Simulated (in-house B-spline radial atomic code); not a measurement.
# As⁴⁺: [Ar] 3d10 4s1

Method: Dirac-Kohn-Sham wB97X, spherical fractional occupations, Fermi nucleus of rms radius 4.0968 fm. Calculated with a B-spline radial code for spherical atoms.

Z_r = [3n² - l(l+1)]/(2<r>); Z_e = n√(-2ε); the last column is Slater's effective charge. Values are occupation-weighted means over j.

```
shell  electrons   ε (eV)  <r> (bohr)    Z_r    Z_e  Slater
   1s          2   -11810     0.04549  32.98  29.46   32.70
   2s          2    -1555      0.2023  29.66  21.38   28.85
   2p          6  -1369.6      0.1771  28.24  20.07   28.85
   3s          2  -250.18      0.5971  22.61  12.86   21.75
   3p          6  -192.38      0.6157  20.30  11.28   21.75
   3d         10  -97.028      0.6656  15.78   8.01   11.85
   4s          1  -56.639       1.682  14.27   8.16    7.70
```

The least bound orbital is 4s1/2 at -56.64 eV, and it is also the most diffuse (<r> = 1.682 bohr).

Spin-orbit splittings of the orbital energies (j = l + 1/2 above j = l - 1/2 when positive): 2p 36.64 eV, 3p 5.085 eV, 3d 0.7508 eV.

For the 1s electron the small component carries 1.43 % of the norm, the zero-frequency Breit interaction raises the level by 17.86 eV, self-energy by 9.324 eV, and vacuum polarisation lowers it by 0.9167 eV.

Caution: exact exchange at fractional occupations of open shells leaves self-interaction of up to several eV.

Time and hardware: the calculation behind this needed 5.1 s of wall time on one thread (processor not recorded).
